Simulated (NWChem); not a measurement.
## Ionisation of C$_{2}$H$_{4}$O$_{2}$Si

```xyz
9

C     -0.6708     0.0000    -1.2697
C      0.6708     0.0000    -1.2697
O      1.2559     0.0000    -0.0147
Si     0.0000     0.0000     1.1272
O     -1.2559     0.0000    -0.0147
H     -1.3445     0.0000    -2.1255
H      1.3445     0.0000    -2.1255
H      0.0000    -1.2218     1.9710
H      0.0000     1.2218     1.9710
```
Charge 0, spin multiplicity 1.

The numbers come from NWChem runs, not from measurements. Structure: optimised with B3LYP/def2-SVP, a minimum by its harmonic frequencies. It is one conformer; others weren't searched.

Basis set: def2-TZVP. The species with one electron less has spin multiplicity 2 and keeps the geometry of the parent. Δ marks differences of total energies (open shells unrestricted). −ε marks an orbital energy of the parent. That orbital need not have the symmetry of the hole or added electron in the Δ rows.

B3LYP has NWChem's definition, with VWN1-RPA local correlation. The structure started from a generated list of species. The stability of the SCF solutions was not checked.

Problem. For the first vertical ionisation energy, −ε(HOMO) of B3LYP gives 6.00 eV and −ε(HOMO) of PBE gives 5.00 eV. What do −ε(HOMO) of HF, −ε(HOMO) of r2SCAN, ΔB3LYP give?

Solution. −ε(HOMO) of HF: 8.90 eV; −ε(HOMO) of r2SCAN: 5.20 eV; ΔB3LYP: 8.45 eV.
